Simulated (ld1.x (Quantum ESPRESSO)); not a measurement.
## polonium: excitation energies, all-electron against TM semilocal

ld1.x (Quantum ESPRESSO) 7.5 input, shortened:

```
&input
   title='Po', zed=84., rel=1, dft='PBE', iswitch=3,
   config='[Xe] 4f14 5d10 6s2 6p4 6d-2'
 /
 &inputp
   pseudotype=1, tm=.true., lloc=2,
   nlcc=.true., new_core_ps=.true., rcore=0.95
 /
3
6S  1  0   2.00   0.00  1.90  1.90  0.0
6P  2  1   4.00   0.00  2.55  2.55  0.0
6D  3  2  -2.00   0.30  2.00  2.00  0.0
 &test
   configts(1)='6s2 6p4'
 /
```

Energies are relative to the spin-unpolarised reference configuration 6s2 6p4; without spin polarisation the order of configurations can differ from experiment.

```
valence configuration  charge  ΔE all-electron (eV)  error AE − PS (meV)
              6s2 6p3      +1                 9.209                 -9.1
              6s2 6p2      +2                26.204                  -51
              6s2 6p1      +3                51.713                 -176
              6s0 6p6       0                23.232                  -99
              6s1 6p4      +1                21.364                  -46
            6s2 6p4.3    -0.3                -1.385                 +0.6
              6s1 6p5       0                11.456                  -26
```

The calculation behind this needed 1.6 s of wall time on one thread (processor not recorded).
